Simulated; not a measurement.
Charge is removed step by step from the 5f up level of the rutherfordium ion Rf12+, starting from [Rn] 5f(up 6, down 0). All-electron calculation, scalar-relativistic Kohn-Sham, LDA (Slater exchange, Perdew-Wang correlation), spin-polarised, spherical densities, finite nucleus; Fermi nuclear charge, rms radius 5.95 fm (estimated from 0.836 A^(1/3) + 0.57 fm). Program: a radial shooting solver on a logarithmic mesh with Libxc functionals. At the starting occupation the eigenvalue is -238.96 eV. Estimate the energy to remove one whole electron from this level, the eigenvalue at the end, and how far E(n) bends from a straight line.

Answer. Delta-SCF 251.84 eV; final eigenvalue -264.86 eV; the deviation from the straight line is -3.237 eV at 0.5 electron removed, the largest on the grid computed. Slater's transition state (half an electron removed) gives 251.83 eV. Integrating minus the eigenvalue over the occupation (Janak's theorem) gives 251.86 eV. In this scalar-relativistic scheme the density is built from large components alone, so the theorem holds only approximately. The mean slope of the eigenvalue, de/dn, is 25.9 eV per electron. Ionisation energy of Rf12+ in the NIST Atomic Spectra Database: 244 eV (theoretical).

Beside tabulated values, note that scalar-relativistic runs lack spin-orbit coupling.

Time and hardware: 5 timed runs behind this took 0.41 s of wall time each, on one thread (processor not recorded).
